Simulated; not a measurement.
Reactions of C2H9NSi, SMILES `CCN[SiH3]`.

Isolated molecules relaxed with PBE0-D4/def2-TZVP; ΔE leaves out vibrations. CBS: MP2 limit from def2 TZ/QZ plus the TZ coupled-cluster correction, frozen cores. This one scheme is used for every species, atoms too. No spin–orbit coupling; open shells (•) take unrestricted orbitals. Spin–orbit coupling would lower the free atoms: a little for C, Si. def2 core potentials past Kr. For Cd, Sn outer-core shells are correlated without core-valence functions, so the limit isn't a true one: a few kJ/mol of doubt a bond, and 10 to 20 or more in all where bonds break to atoms. One conformer a species, not always the lowest.

```
                                                            reaction  CCSD(T)/CBS(def2) (kJ/mol)
                        `CCN[SiH3]` → `[CH2]` (triplet) + `CN[SiH3]`                         444
                   `CCN[SiH3]` + `C=C(N)S` → `C=C(N)S[SiH3]` + `CCN`                         -17
`CCN[SiH3]` + `[OH][Sn][O][SiH3]` → `[SiH3][O][Sn][O][SiH3]` + `CCN`                           ?
                               `CCN[SiH3]` + H₂O → `OCN[SiH3]` + CH₄                          20
                                `CCN[SiH3]` → 2 C• + 9 H• + N• + Si•                           ?
                               `CCN[SiH3]` + H₂S → `[SiH3]NCS` + CH₄                           4
            `CCN[SiH3]` + `[OH][Cd][F]` → `[F][Cd][O][SiH3]` + `CCN`                           ?
                                      `CCN[SiH3]` → `CCN` + `[SiH2]`                         281
                           `CCN[SiH3]` + `NCS` → `CCNCS` + `N[SiH3]`                         -16
             `CCN[SiH3]` + `C#C[SiH2]S` → `C#C[SiH2]S[SiH3]` + `CCN`                         -21
```

Q: Fill in the missing values. (Best estimate.)

A: the program gave: `CCN[SiH3]` + `[OH][Sn][O][SiH3]` → `[SiH3][O][Sn][O][SiH3]` + `CCN`: -59.6 kJ/mol; `CCN[SiH3]` → 2 C• + 9 H• + N• + Si•: +4603.1 kJ/mol; `CCN[SiH3]` + `[OH][Cd][F]` → `[F][Cd][O][SiH3]` + `CCN`: -58.2 kJ/mol.

Largest T1 diagnostic: 0.017, for `[OH][Cd][F]`.

Wall times of runs on species here (3 to 14 atoms): PBE0-D4/def2-TZVP relaxation (21 runs), 0.6 s to 1.7 min each on 2 to 4 threads, plus one NVIDIA H100 GPU for one of the runs; PBE0-D4/def2-TZVP vibrational analysis (18 runs), 0.8 s to 5 min each on 2 to 4 threads, plus one NVIDIA H100 GPU for one of the runs. They ran on various AMD EPYC and Arm Neoverse processors (where recorded). Some hosts and some GPUs were shared, and the program was a development build.
